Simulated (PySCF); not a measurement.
# Computed and published core binding energies of `Cc1ccccc1`

What was measured (core binding energies): C 1s of C3/C7 290.11 eV [1]; C 1s of C5 290.18 eV [1]; C 1s of C4/C6 290.25 eV [1]; C 1s of C2 290.41 eV [1]; C 1s of C1 290.70 eV [1]. Sources and the comparison follow the method.

Compound: C7H8.
Z-matrix (Å and degrees, PBE0-D3(BJ)/def2-TZVP geometry), rows numbered from 1:
```
C 
C   1  1.4984
C   2  1.3923  1  120.73
C   3  1.3864  2  120.98  1   178.62
C   4  1.3870  3  120.16  2     0.04
C   5  1.3867  4  119.45  3     0.13
C   6  1.3867  5  120.16  4    -0.08
H   1  1.0945  2  110.88  3   -84.63
H   1  1.0918  2  111.39  3    34.82
H   1  1.0912  2  111.36  3   155.76
H   3  1.0854  2  119.35  1    -1.56
H   4  1.0842  3  119.75  2   179.83
H   5  1.0838  4  120.28  3   179.91
H   6  1.0842  5  120.07  4   179.66
H   7  1.0854  2  119.30  1     1.57
```

Method: delta-SCF UKS SCAN, pcX-3 on the ionised atom, pcseg-2 elsewhere, spin-free X2C in PySCF. Binding energies are ΔSCF values: E(core-ionised, relaxed orbitals) − E(ground state) at a fixed geometry, referred to the vacuum level.

```
 atom                  environment  level  this calculation (eV)  reference (eV)  difference (eV)  source
C3/C7           aromatic CH carbon   C 1s                 289.85          290.11            -0.26     [1]
   C5           aromatic CH carbon   C 1s                 289.88          290.18            -0.30     [1]
C4/C6           aromatic CH carbon   C 1s                 289.97          290.25            -0.28     [1]
   C2  substituted aromatic carbon   C 1s                 290.15          290.41            -0.26     [1]
   C1         benzylic-type carbon   C 1s                 290.55          290.70            -0.15     [1]
```

[1] measured, gas; Wang, Chong, Molecules 2025, 30, 2887 (The role of exchange energy in modeling core-electron binding energies of strongly polar bonds) Note: vertical.

Task: How far is it from the measured entries?

Result: Over the 5 different measured values (5 distinct lines) the mean signed difference is -0.25 eV, the mean unsigned one 0.25 eV and the largest 0.30 eV. The calculation is vertical and has no vibrational structure, and measured positions depend on the energy calibration.

The listed C 1s values span 0.70 eV, from C3/C7 (bonded to 2 C (aromatic in the SMILES) and H) to C1 (bonded to C and 3 H). The widest gap between neighbouring values is 0.40 eV, between 290.15 and 290.55 eV. The values 289.85 and 289.88 eV lie too close for their order to be trusted.

One atom of each set of topologically equivalent atoms was ionised and stands for the set; in this conformer not all members are related by symmetry, and their own values weren't computed. Isolated species at its PBE0-D3(BJ)/def2-TZVP geometry, gas phase.

Run time: the PySCF run behind this (15 atoms in its input) took 5.9 min of wall time on 2 threads of Intel Xeon at 2.5 GHz, with a peak memory of 2.2 GiB. The host was shared with other jobs, which can slow a run.
